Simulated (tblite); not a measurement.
C2H10N2OSi2.
Geometry (GFN2-xTB, Å), atoms numbered from 1 in this order:
```xyz
17
C2H10N2OSi2 angstrom
C     -2.7796    0.7472   -0.2084
Si    -1.9427   -0.9522   -0.1605
N     -0.2604   -0.8223   -0.6700
C      0.5682   -0.1556    0.1583
O      0.1002    0.3172    1.1856
Si     2.4097    0.0548   -0.2946
N      3.1042    0.5534    1.1845
H     -2.6447    1.2267   -1.1751
H     -2.3645    1.4050    0.5486
H     -3.8465    0.6592   -0.0271
H     -2.4871   -1.8370   -1.2011
H     -1.9928   -1.5924    1.1496
H      0.1235   -1.2328   -1.5048
H      2.9851   -1.2309   -0.7032
H      2.4981    0.9952   -1.4249
H      2.4900    0.9420    1.8835
H      4.0321    0.9345    1.2498
```

All values are computed: GFN2-xTB (tblite) harmonic vibrations without scaling, gas phase. This tight-binding method is rough: wavenumbers can miss measured ones by several per cent, in bad cases by 10 to 20. Modes of hydrogen on silicon can be 10 to 20 % off. One conformer, not necessarily the lowest.

Harmonic wavenumbers (cm⁻¹): 34.5, 65.5, 77.1, 99.1, 120.1, 157.0, 194.3, 251.1, 262.6, 383.1, 414.9, 433.7, 472.6, 515.3, 561.8, 590.1, 623.9, 684.3, 690.4, 737.6, 772.1, 784.9, 808.7, 812.4, 830.9, 845.2, 858.8, 941.5, 1174.8, 1363.8, 1367.0, 1477.4, 1480.6, 1492.1, 1654.1, 2164.6, 2200.7, 2231.7, 2295.4, 3024.4, 3044.5, 3053.1, 3462.4, 3469.4, 3519.5.

A = 4491, B = 815.9, C = 760.0 MHz; mass 134.033 u (most abundant isotopes); point group C1, symmetry number 1.

Task: Zero-point energy?

Result: Half the sum of the wavenumbers: 26250 cm⁻¹ = 314.01 kJ/mol.

Task: Entropy at 500 K, 1 bar (ideal gas, RRHO, classical rotation)?

Result: Translation 180.69, rotation 128.35, vibration 245.05: S = 554.1 J/(mol K).

Task: And Cp and H(500 K) − H(0)?

Result: Cp = 242.46 J/(mol K), of which vibrations give 209.20 (their classical limit is 45 R = 374.2); H(500 K) − H(0) = 76.33 kJ/mol without the zero-point energy, 59.70 from vibrations.

Task: Blend soft modes into free rotors: weight 1/[1 + (100 cm⁻¹/ν̃)⁴] for the oscillator and the rest for a rotor with moment μB/(μ + B), μ = h/(8π²ν), B = 10⁻⁴⁴ kg m². What vibrational entropy results?

Result: 222.47 J/(mol K) in place of 245.05, which changes −T·S at 500 K by +11.29 kJ/mol.

Task: Which modes carry the vibrational entropy at 500 K?

Result: 34.5 cm⁻¹: 27.52; 65.5 cm⁻¹: 22.20; 77.1 cm⁻¹: 20.85; 99.1 cm⁻¹: 18.77; 120.1 cm⁻¹: 17.19; 157.0 cm⁻¹: 14.99 J/(mol K); the other 39 give 123.52 together.

Task: What must be added to the electronic energy to get the Gibbs energy at 500 K and 1 bar?

Result: ZPE + [H(500 K) − H(0)] − T·S = 314.01 + 76.33 − 277.05 = 113.29 kJ/mol.

Task: How do the functions run with temperature in this model?

Result: 
```
T (K)  S (J/(mol K))  Cp (J/(mol K))  H − H(0) (kJ/mol)  G − H(0) (kJ/mol)  ln q(vib)
  100          305.3            89.8               6.19             -24.34       2.54
  200          381.8           137.0              17.51             -58.86       5.89
  300          446.0           180.9              33.47            -100.32       9.09
  800          680.9           296.6             157.93            -386.83      23.11
 1000          749.8           320.3             219.74            -530.07      27.81
```

q(vib) and H(0) count from the zero-point level.

Hindered rotation and anharmonicity are outside this model. Other conformers, if any are populated, would add a mixing term that is left out. The structure is chiral; the term R ln 2 for an equal mix with its mirror image is left out.

Hardware: one thread of an Arm Neoverse N1, shared host with 64 logical CPUs at a one-minute load of 47. Cost: 1.0 s wall. This covers the Hessian and the dipole derivatives.
